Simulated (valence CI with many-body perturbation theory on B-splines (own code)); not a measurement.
# Cm91+: calculated level list

Level of theory: valence CI with perturbative core correlation (CI+MBPT): three valence electrons over a frozen Dirac-Fock core [He], radial functions for each j: 11 s, 11 p, 10 d, 8 f, 5 g, 2 h, with the one-electron correlation potential Σ1, the two-electron term Σ2, the three-electron term Σ3, Breit, model QED; selected CI, second order for the rest, scaled by the run's own slope (own B-spline code, finite nucleus).

The last digits are not significant, and no measured levels were compared; by estimate large intervals hold to a few tenths of a per cent, small ones and those within an open d or f shell to about a per cent.

Levels 91 to 135 of 201, with energies above the lowest level, (2s^2 2p1/2) J=1/2. "Leading %" is the weight of the configuration and term that name the level; weights of strongly mixed levels are sums over their largest components and can fall short. In the jj column 3d3/2^4 stands for four electrons in 3d with j = 3/2.

```tsv
No.	Configuration	Term	J	E (× 10³ cm⁻¹)	Leading %	Leading jj	g	Second component
91	2p²3p	²D°	5/2	222690	61	2p1/2 2p3/2 3p3/2 (90 %)	1.164	13 % 2p²3p ²F°
92	2s2p3d	²P°	1/2	222780	68	2s 2p3/2 3d5/2 (83 %)	0.805	10 % 2p²3p ²P°
93	2p²3d	⁴F	5/2	222860	50	2p1/2 2p3/2 3d3/2 (100 %)	0.929	40 % 2p²3d ²F
94	2p²3d	⁴F	3/2	222880	43	2p1/2 2p3/2 3d3/2 (100 %)	0.910	25 % 2p²3d ²P
95	2p²3d	⁴D	1/2	222980	77	2p1/2 2p3/2 3d3/2 (100 %)	0.287	16 % 2p²3d ²P
96	2p²3d	²G	7/2	222980	58	2p1/2 2p3/2 3d3/2 (100 %)	0.964	25 % 2p²3d ²F
97	2p²3p	²P°	1/2	223020	74	2p1/2 2p3/2 3p3/2 (85 %)	0.601	12 % 2s2p3d ²P°
98	2p²3d	²D	5/2	223150	38	2p1/2 2p3/2 3d3/2 (100 %)	1.090	30 % 2p²3d ²F
99	2p²3d	²D	3/2	223200	48	2p1/2 2p3/2 3d3/2 (100 %)	1.070	19 % 2p²3d ²P
100	2s²4p	²P°	3/2	223260	90	2s^2 4p3/2 (90 %)	1.312	5 % 2s2p3d ²P°
101	2p²3d	²P	1/2	223330	40	2p1/2 2p3/2 3d3/2 (100 %)	1.476	29 % 2p²3d ⁴P
102	2s2p3d	²F°	7/2	223330	72	2s 2p3/2 3d5/2 (98 %)	1.156	15 % 2s2p3d ⁴F°
103	2s2p3d	²D°	5/2	223520	62	2s 2p3/2 3d5/2 (99 %)	1.133	17 % 2s2p3d ²F°
104	2s²4d	²D	3/2	223530	98	2s^2 4d3/2 (98 %)	0.784	
105	2s2p3d	²P°	3/2	223590	63	2s 2p3/2 3d5/2 (91 %)	1.250	9 % 2s²4p ²P°
106	2p²4s	⁴P	1/2	224130	44	2p1/2^2 4s (98 %)	1.976	32 % 2p²4s ²S
107	2p²4p	²P°	1/2	224480	47	2p1/2^2 4p1/2 (98 %)	0.644	37 % 2p²4p ⁴D°
108	2s²4d	²D	5/2	224750	98	2s^2 4d5/2 (98 %)	1.186	
109	2s²4f	²F°	5/2	224890	98	2s^2 4f5/2 (98 %)	0.842	
110	2s²4f	²F°	7/2	225460	98	2s^2 4f7/2 (98 %)	1.129	
111	2s2p4p	⁴P	3/2	225570	29	2s 2p1/2 4p3/2 (96 %)	1.352	26 % 2s2p4p ⁴D
112	2p²3d	⁴D	7/2	225650	47	2p1/2 2p3/2 3d5/2 (99 %)	1.279	38 % 2p²3d ⁴F
113	2p²3d	²G	9/2	225770	66	2p1/2 2p3/2 3d5/2 (100 %)	1.141	34 % 2p²3d ⁴F
114	2s2p4d	⁴F°	3/2	225790	57	2s 2p1/2 4d3/2 (100 %)	0.686	16 % 2s2p4d ²D°
115	2p²3d	²F	5/2	225830	28	2p1/2 2p3/2 3d5/2 (71 %)	1.141	14 % 2p²3d ²D
116	2p²3d	²P	3/2	225850	42	2p1/2 2p3/2 3d5/2 (85 %)	1.267	19 % 2p²3d ⁴P
117	2s2p4p	²D	3/2	225910	24	2s 2p1/2 4p3/2 (83 %)	1.288	22 % 2s2p4p ²P
118	2s2p4p	²P	1/2	225910	42	2s 2p1/2 4p3/2 (94 %)	1.361	20 % 2s2p4p ²S
119	2s2p4p	⁴D	5/2	225940	26	2s 2p1/2 4p3/2 (66 %)	1.249	21 % 2s2p4p ²D
120	2p²3d	²D	5/2	226010	51	2p1/2 2p3/2 3d5/2 (94 %)	1.251	30 % 2p²3d ⁴P
121	2p²3d	²F	7/2	226060	71	2p1/2 2p3/2 3d5/2 (99 %)	1.108	14 % 2p²3d ⁴F
122	2s2p4d	²F°	5/2	226100	38	2s 2p1/2 4d3/2 (100 %)	0.973	36 % 2s2p4d ⁴F°
123	2s2p4d	²D°	3/2	226160	28	2s 2p1/2 4d3/2 (100 %)	1.012	22 % 2s2p4d ²P°
124	2s2p4d	⁴D°	1/2	226180	51	2s 2p1/2 4d3/2 (100 %)	0.475	43 % 2s2p4d ²P°
125	2p²3d	²D	3/2	226220	55	2p1/2 2p3/2 3d5/2 (94 %)	0.946	26 % 2p²3d ²P
126	2p²3d	²P	1/2	226270	52	2p1/2 2p3/2 3d5/2 (94 %)	1.271	37 % 2p²3d ²S
127	2s2p4d	⁴D°	5/2	227040	28	2s 2p1/2 4d5/2 (100 %)	1.233	25 % 2s2p4d ⁴P°
128	2s2p4f	⁴G	5/2	227140	44	2s 2p1/2 4f5/2 (100 %)	0.835	18 % 2s2p4f ⁴F
129	2s2p4d	²F°	7/2	227350	43	2s 2p1/2 4d5/2 (100 %)	1.204	34 % 2s2p4d ⁴F°
130	2s2p4d	²F°	5/2	227390	36	2s 2p1/2 4d5/2 (100 %)	1.142	29 % 2s2p4d ²D°
131	2s2p4d	²P°	3/2	227400	40	2s 2p1/2 4d5/2 (100 %)	1.155	29 % 2s2p4d ²D°
132	2s2p4f	²G	7/2	227460	40	2s 2p1/2 4f5/2 (100 %)	0.959	33 % 2s2p4f ⁴G
133	2s2p4f	²F	5/2	227470	30	2s 2p1/2 4f5/2 (100 %)	0.898	30 % 2s2p4f ⁴G
134	2s2p4f	⁴F	3/2	227470	46	2s 2p1/2 4f5/2 (100 %)	0.680	43 % 2s2p4f ²D
135	2s2p4f	²G	7/2	227710	25	2s 2p1/2 4f7/2 (99 %)	1.134	25 % 2s2p4f ⁴D
```

Run time: the run behind this needed 73 s of wall time on one thread of Arm Neoverse V2. The host was shared with other jobs, which can slow a run.
